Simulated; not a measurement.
Species: Rn III. Configuration: [Hg] 6p4. All-electron calculation, Dirac Kohn-Sham, PBE, spin-unpolarised, spherical densities, point nucleus; open shells fill j = l - 1/2 first. Program: a radial shooting solver on a logarithmic mesh with Libxc functionals.

Radial electron density D(r) = 4 pi r^2 rho(r):

| r (bohr) | D(r) (e/bohr) |
|---|---|
| 0.0009173 | 14.47 |
| 0.001243 | 21.94 |
| 0.001671 | 32.28 |
| 0.002265 | 46.74 |
| 0.003046 | 64.74 |
| 0.004128 | 86.22 |
| 0.005549 | 107.2 |
| 0.007521 | 123.6 |
| 0.01011 | 129.0 |
| 0.0137 | 122.8 |
| 0.01842 | 114.2 |
| 0.02497 | 119.9 |
| 0.03357 | 144.7 |
| 0.0455 | 163.6 |
| 0.06117 | 148.5 |
| 0.0829 | 130.5 |
| 0.1115 | 149.5 |
| 0.1511 | 145.7 |
| 0.2031 | 99.03 |
| 0.2752 | 100.0 |
| 0.3701 | 101.7 |
| 0.5015 | 55.71 |
| 0.6743 | 33.21 |
| 0.9139 | 25.48 |
| 1.229 | 13.66 |
| 1.665 | 6.764 |
| 2.239 | 3.474 |
| 3.034 | 1.089 |
| 4.079 | 0.1679 |
| 5.529 | 0.008896 |
| 7.433 | 0.0001330 |

D(r) has 4 maxima, at r = 0.00995, 0.0462, 0.129, 0.326 bohr, and minima at 0.0200, 0.0822, 0.233 bohr, inside which lie 2.06, 11.00, 30.17 electrons.

Timing: the calculation behind this needed 0.21 s (wall time) on one thread (processor not recorded).
